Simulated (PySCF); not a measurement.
# NMR parameters of Ge(GeH3)2Me2

Ge(GeH3)2Me2, C2H12Ge3, point group C1.

Bonds: Ge1-Ge2, Ge1-Ge6, Ge1-C10, Ge1-C14. Ge2 carries H3, H4, H5; Ge6 carries H7, H8, H9; C10 carries H11, H12, H13; C14 carries H15, H16, H17.

GIAO calculations in PySCF on the PBE0-D3(BJ)/def2-SVP structure: isolated species, non-relativistic, equivalent atoms averaged; basis pcSseg-1 (pcSseg-2 on Ge).

(1) Give the isotropic shieldings (ppm) with B3LYP, PBE, PBE0.

(2) And the chemical shifts, against references computed in the same way?

(3) Which part of the shielding of Ge1 depends on the functional?

(4) What couplings does PBE/pcJ-1 (pcSseg-1 on Ge) (without the spin–dipole term) give?

## Answers

(1) 
```json
{"atoms": "Ge1", "environment": "germanium bonded to 2 C, 2 Ge", "B3LYP": "1404", "PBE": "1388", "PBE0": "1464"}
{"atoms": "Ge2/Ge6", "environment": "germanium bonded to Ge, 3 H", "B3LYP": "1612", "PBE": "1603", "PBE0": "1654"}
{"atoms": "C10/C14", "environment": "carbon bonded to Ge, 3 H", "B3LYP": "178.5", "PBE": "178.4", "PBE0": "184.7"}
{"atoms": "H3/H4/H5/H7/H8/H9", "environment": "hydrogen on a germanium bonded to Ge", "B3LYP": "27.78", "PBE": "27.48", "PBE0": "27.62"}
{"atoms": "H11/H12/H13/H15/H16/H17", "environment": "hydrogen on a carbon bonded to Ge", "B3LYP": "30.80", "PBE": "30.58", "PBE0": "30.70"}
{"atoms": "HOMO–LUMO gap (eV)", "environment": "–", "B3LYP": "7.05", "PBE": "5.68", "PBE0": "7.47"}
```

(2) 
```csv
atoms,"nucleus, reference",B3LYP,PBE,PBE0
C10/C14,"13C, TMS",0.7,1.7,-0.3
H3/H4/H5/H7/H8/H9,"1H, TMS",3.60,3.72,3.65
H11/H12/H13/H15/H16/H17,"1H, TMS",0.58,0.62,0.56
```

(3) Diamagnetic: B3LYP 2760, PBE 2760, PBE0 2760 ppm; paramagnetic: B3LYP -1356, PBE -1372, PBE0 -1296 ppm. The diamagnetic part, set mainly by inner electrons, hardly moves; the paramagnetic part goes with low-lying magnetically allowed excitations and carries the spread.

(4) 1J(C10,H11) = 125.8, 2J(H11,H12) = -11.2, 3J(C10,H15) = 2.5 Hz (averaged over equivalent pairs; isotopes 13C, 1H).

Relativistic effects, spin–orbit coupling among them, are left out; they matter for Ge and for the light atoms bonded to it.

Wall times with 17 atoms in the input: B3LYP/pcSseg-1 Ge:pcSseg-2 NMR shielding, 2.5 min; PBE/pcJ-1 Ge:pcSseg-1 indirect spin-spin coupling, 2.8 min; PBE0/pcSseg-1 Ge:pcSseg-2 NMR shielding, 3.4 min; PBE/pcSseg-1 Ge:pcSseg-2 NMR shielding, 3.5 min. They ran on one thread of Intel Xeon at 2.5 GHz. This isn't a like-for-like benchmark. The hosts were shared with other jobs.
